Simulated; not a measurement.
Reactions of C₂H₉ClSi₂ (`C[SiH](C)[SiH2]Cl`).

Computed with an electronic-structure code on PBE0-D4/def2-TZVP structures; ΔE is electronic, products minus reactants. CCSD(T)/CBS is the MP2 limit (def2-TZVPP, def2-QZVPP) plus CCSD(T) − MP2 in def2-TZVPP, frozen cores. This one scheme is used for every species. DFT in def2-TZVPP. B3LYP here is the variant with VWN-RPA as its local correlation; programs differ in this. def2 core potentials past Kr. For Ge, I outer-core shells are correlated without core-valence functions, which leaves a few kJ/mol of doubt a bond. Scalar relativity is left out up to krypton. One conformer a species, not always the lowest.

```json
{"reaction": "`C[SiH](C)[SiH2]Cl` + `BN[SiH2]C` → `BN([SiH2]C)[SiH](C)C` + `[SiH3]Cl`", "CCSD(T)/CBS(def2) (kJ/mol)": "-55"}
{"reaction": "`C[SiH](C)[SiH2]Cl` + `BOC[SiH2]Cl` → `BO[SiH](C)C` + `Cl[SiH2]C[SiH2]Cl`", "CCSD(T)/CBS(def2) (kJ/mol)": "-218"}
{"reaction": "`C[SiH](C)[SiH2]Cl` + `O[SiH](O)S` → `O[SiH](O)S[SiH2]Cl` + `C[SiH2]C`", "CCSD(T)/CBS(def2) (kJ/mol)": "?"}
{"reaction": "`C[SiH](C)[SiH2]Cl` + `C=C[SiH2]I` → `C[SiH](C)I` + `C=C[SiH2][SiH2]Cl`", "CCSD(T)/CBS(def2) (kJ/mol)": "-9"}
{"reaction": "`C[SiH](C)[SiH2]Cl` + `FC[SiH](S)Cl` → `C[SiH](S)[SiH2]Cl` + `C[SiH](Cl)CF`", "CCSD(T)/CBS(def2) (kJ/mol)": "-15"}
{"reaction": "`C[SiH](C)[SiH2]Cl` + `O[SiH](F)S[SiH2]Cl` → `C[SiH](C)S[SiH2]Cl` + `O[SiH](F)[SiH2]Cl`", "CCSD(T)/CBS(def2) (kJ/mol)": "9"}
{"reaction": "`C[SiH](C)[SiH2]Cl` + `F[SiH](F)S` → `F[SiH](F)S[SiH2]Cl` + `C[SiH2]C`", "CCSD(T)/CBS(def2) (kJ/mol)": "-65"}
{"reaction": "`C[SiH](C)[SiH2]Cl` + `BN` → `BN[SiH2]Cl` + `C[SiH2]C`", "CCSD(T)/CBS(def2) (kJ/mol)": "-51"}
{"reaction": "`C[SiH](C)[SiH2]Cl` + CH₃OH → `CO[SiH2]Cl` + `C[SiH2]C`", "CCSD(T)/CBS(def2) (kJ/mol)": "?"}
{"reaction": "`C[SiH](C)[SiH2]Cl` + `CC(C)(C)[N]([GeH3])[Si](C)(C)C` → `C[SiH](C)N(C(C)(C)C)[Si](C)(C)C` + `Cl[SiH2][GeH3]`", "CCSD(T)/CBS(def2) (kJ/mol)": "?"}
```

(1) Fill in the missing values. (An estimate is asked.)

Largest T1 diagnostic: 0.013, for `BOC[SiH2]Cl`.

Results:

(1) Computed: `C[SiH](C)[SiH2]Cl` + `O[SiH](O)S` → `O[SiH](O)S[SiH2]Cl` + `C[SiH2]C`: -70.9 kJ/mol; `C[SiH](C)[SiH2]Cl` + CH₃OH → `CO[SiH2]Cl` + `C[SiH2]C`: -106.1 kJ/mol; `C[SiH](C)[SiH2]Cl` + `CC(C)(C)[N]([GeH3])[Si](C)(C)C` → `C[SiH](C)N(C(C)(C)C)[Si](C)(C)C` + `Cl[SiH2][GeH3]`: -53.5 kJ/mol.

Wall-clock times of runs on species here (5 to 37 atoms): PBE0-D4/def2-TZVPP single point (28 runs), 0.65 to 15 s each on 2 to 11 threads, plus one NVIDIA H100 GPU for 6 of the runs; CCSD(T)/def2-QZVPP single point (4 runs), 17 to 87 s each on 2 threads, plus one NVIDIA H100 GPU for one of the runs; PBE0-D4/def2-TZVP relaxation (28 runs), 3.3 s to 2.3 min each on 2 to 11 threads, plus one NVIDIA H100 GPU for 8 of the runs; PBE0-D4/def2-TZVP vibrational analysis (17 runs), 9 s to 3.8 min each on 2 to 4 threads, plus one NVIDIA H100 GPU for 2 of the runs. They ran on various AMD EPYC, Arm Neoverse and Intel Xeon processors (where recorded). Some hosts and some GPUs were shared, so the times are rough. The program was a development build.
